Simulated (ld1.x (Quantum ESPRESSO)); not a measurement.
## Pu: what ld1.x (Quantum ESPRESSO) 7.5 does with a changed input

Command:

```bash
ld1.x < Pu.in > Pu.out
```

Input:

```
&input
   title='Pu', zed=94., rel=3, dft='PZ', iswitch=3,
   config='[Rn] 5f6 6d1 7s1 7p0',
   nld=4, rlderiv=5.10, eminld=-6.0, emaxld=5.0, deld=0.02
 /
 &inputp
   pseudotype=3, lpaw=.true., tm=.true., lloc=-2, rcloc=4.40,
   nlcc=.true., new_core_ps=.true.,
   which_augfun='PSQ', rmatch_augfun_nc=.true.,
   file_pseudopw='Pu.UPF', file_wfcaegen='ae.wfc', file_wfcncgen='nc.wfc', file_beta='beta', file_chi='chi', file_wfcusgen='us.wfc'
 /
8
6S  1  0   2.00   0.00  2.05  2.30  0.0
7S  2  0   1.00   0.00  2.05  2.30  0.0
6P  2  1   6.00   0.00  2.35  2.95  0.0
7P  3  1   0.00   0.00  2.35  2.95  0.0
6D  3  2   1.00   0.00  4.05  4.70  0.0
6D  3  2   0.00   1.25  4.05  4.70  0.0
5F  4  3   6.00   0.00  0.90  1.05  0.0
5F  4  3   0.00   2.75  0.90  1.05  0.0
 &test
   configts(1)='5f6 6s2 6p6 6d1 7s1 7p0'
 /
```

Output:

```
Program LD1 v.7.5

 %%%%%%%%%%%%%%%%%%%%%%%%%%%%%%%%%%%%%%%%%%%%%%%%%%%%%%%%%%%%%%%%%%%%%%%%%%%%%%
     Error in routine ld1_readin (1):
     wrong rel
 %%%%%%%%%%%%%%%%%%%%%%%%%%%%%%%%%%%%%%%%%%%%%%%%%%%%%%%%%%%%%%%%%%%%%%%%%%%%%%

     stopping ...
```

**Question.** This input was made by a single change from one that runs to its end. What was changed?

**Answer.** The change: rel changed from 1 to 3. The program refuses the input: "ld1_readin: wrong rel".
